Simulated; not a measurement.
A geometry relaxed with CAM-B3LYP-D3(BJ)/def2-SVP, charge 0, multiplicity 1:

```xyz
20

H      2.7713     1.8277    -0.1419
In     0.0125    -0.7833     0.0203
C      3.0094    -0.8890     0.0022
C     -2.2192     1.2393     0.6018
H      2.7750     1.3337     1.5676
C      2.1787     1.3009     0.6333
H     -1.3296     1.8586     0.7916
H     -3.6181    -0.5788    -0.8761
H      3.6503    -0.4878    -0.8085
H      2.6961    -1.9016    -0.2907
C     -2.9800    -0.9676    -0.0574
H     -2.8280     1.2490     1.5285
H     -2.8165     1.7546    -0.1774
N      1.8608    -0.0490     0.2455
F      0.0432    -2.6692    -0.5322
N     -1.8586    -0.0982     0.2085
H      3.6489    -0.9824     0.9027
H      1.2698     1.8964     0.8076
H     -2.6346    -1.9695    -0.3509
H     -3.6314    -1.0838     0.8319
```

Question: Write the SMILES of this molecule.

Answer: `C[N](C)[In]([F])[N](C)C`
